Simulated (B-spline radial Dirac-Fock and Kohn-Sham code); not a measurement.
# Kohn-Sham estimates against Dirac-Fock for the levels of Md⁸⁶⁺

System: mendelevium as Md⁸⁶⁺ in the configuration 1s2 2s2 2p6 3s2 3p3.

The density-functional columns are spherical, spin-unpolarised Dirac-Kohn-Sham results without Breit or QED terms: −ε is minus the orbital energy of the initial state and ΔSCF the difference of two total energies. The reference in the last column comes from Dirac-Fock (average of configuration) total-energy differences with a finite nucleus, the Breit interaction including its frequency dependence, and self-energy and vacuum-polarisation corrections. All numbers are from a radial atomic solver, in eV; a selection of levels is shown. For the 1s level of heavy atoms much of the gap between ΔSCF and the reference is the Breit and QED part, -1017.3 eV here; for other levels the error of the functional can be larger.

```
level    LDA −ε  LDA ΔSCF  Dirac-Fock
    K  154390.8  155370.8    154338.6
   L1   36590.2   36830.9     36803.0
   L3   29554.9   29789.3     29723.6
   M1   14620.8   14717.6     14687.5
 M2,3   13194.4   13289.6     13257.2
```

Values without a named source are computed, but for edge energies of neutral atoms, which are taken from tables.
